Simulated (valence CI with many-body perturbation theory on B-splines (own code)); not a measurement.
Results of a calculation; reference values are marked as such.
**Sensitivity of CI+MBPT for Es35+**

Level of theory: valence CI with perturbative core correlation (CI+MBPT): four valence electrons over a frozen Dirac-Fock core [Kr] 4d10 4f14, a basis of 6 s, 6 p, 5 d, 3 f, 1 g functions for each j, with the one-electron correlation potential Σ1, the two-electron term Σ2, the three-electron term Σ3, Breit, model QED; selected CI, second order for the rest, scaled by the run's own slope (own B-spline code, finite nucleus).

The last digits are not significant, and no measured levels were compared; by estimate large intervals hold to a few tenths of a per cent, small ones and those within an open d or f shell to about a per cent. The list stops below the first excitations out of the core.

The reference run has the lowest level (5s^2 5p1/2^2) J=0 and an ionisation energy of 1323.21 eV. Its largest variational space holds 6584 state functions.

Levels are named by their leading jj configuration (3d3/2^4 stands for four electrons in 3d with j = 3/2), which in mixed levels can hold well under half, so a name can repeat and another be missing.

Changed runs:
A. scale of Σ1 1 → 0; scale of Σ2 1 → 0; three-electron term on → off
B. scale of Σ1 1 → 1.1
C. Breit term on → off; QED terms on → off
D. Davidson iteration limit 60 → 2 (bad on purpose)

Excitation energies of the reference run in cm⁻¹, and shifts in cm⁻¹:

```tsv
Level	Reference	A	B	C	D
(5s^2 5p1/2 5p3/2) J=1	906192	-10723	+631	+9768	0
(5s^2 5p1/2 5p3/2) J=2	930074	-9932	+632	+9856	0
(5s 5p1/2^2 5p3/2) J=2	1564130	-12935	+630	+11798	0
(5s 5p1/2^2 5p3/2) J=1	1643210	-5229	+638	+11738	0
(5s^2 5p3/2^2) J=2	1855360	-20090	+1263	+19524	0
(5s^2 5p3/2^2) J=0	1907510	-18248	+1266		0
Ionisation energy (eV)	1323.21	-4.03	+0.32	+2.40	0
```

A blank means that the level has no clear partner in that run.

Run D: The Davidson iterations stopped at their limit.

Run times: 4 timed runs behind this (1 unconverged or failed) lasted 43 to 49 s of wall time each, on one thread of Intel Xeon 6975P-C (Granite Rapids). The hosts were shared, so the times are rough.
